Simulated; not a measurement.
The numbers below are computed, except where a source is named.
Species: Au. Configuration: [Xe] 4f14 5d9.75 6s1 5f0.25 (fractional occupations, a model configuration).

Level of theory: Dirac Kohn-Sham, LDA (Slater exchange, VWN5 correlation), spin-unpolarised, spherical densities, finite nucleus; open shells fill j = l - 1/2 first; Fermi nuclear charge, rms radius 5.4371 fm (a radial shooting solver on a logarithmic mesh with Libxc functionals).

Energy parts (eV):
part                       energy
total                  -517920.22
kinetic                 594423.24
electron-nucleus      -1304202.82
Hartree                 201512.27
exchange-correlation     -9652.91

Orbitals (lengths in bohr, moments of r in powers of bohr):
orbital	occ.	eigenvalue (eV)	<r^2>
1s1/2	2	-80547.58	0.0003939
2s1/2	2	-14205.12	0.005946
2p1/2	2	-13630.91	0.004204
2p3/2	4	-11797.41	0.005392
3s1/2	2	-3354.086	0.03864
3p1/2	2	-3094.169	0.03520
3p3/2	4	-2689.675	0.04163
3d3/2	4	-2254.705	0.03191
3d5/2	6	-2167.685	0.03366
4s1/2	2	-729.2398	0.1874
4p1/2	2	-618.2102	0.1911
4p3/2	4	-520.9577	0.2240
4d3/2	4	-338.4598	0.2365
4d5/2	6	-320.3443	0.2483
5s1/2	2	-110.9663	0.9645
4f5/2	6	-86.0292	0.2975
4f7/2	8	-82.2135	0.3060
5p1/2	2	-74.7691	1.136
5p3/2	4	-58.0775	1.377
5d3/2	4	-10.4375	2.888
5d5/2	5.75	-8.8680	3.210
6s1/2	1	-7.9325	8.674
6p1/2	0	-2.7576	16.91
6p3/2	0	-2.0147	22.29
7s1/2	0	-0.4823	203.2
6d3/2	0	-0.2525	1366
6d5/2	0	-0.2525	1366
5f5/2	0.25	-0.1831	1642
5f7/2	0	-0.1831	1642
6f5/2	0	-0.0256	3269
6f7/2	0	-0.0256	3269

The highest occupied level is 5f5/2 at -0.183 eV. The configuration is held as typed, so some empty levels lie below it. Summed over all electrons, <r^2> = 468.0 bohr^2, which gives a Langevin (diamagnetic) susceptibility term of -371 x 10^-6 cm^3/mol. The density falls to 0.001 e/bohr^3 at r = 4.19 bohr.

Cost: the calculation behind this needed 0.28 s of wall time on one thread (processor not recorded).
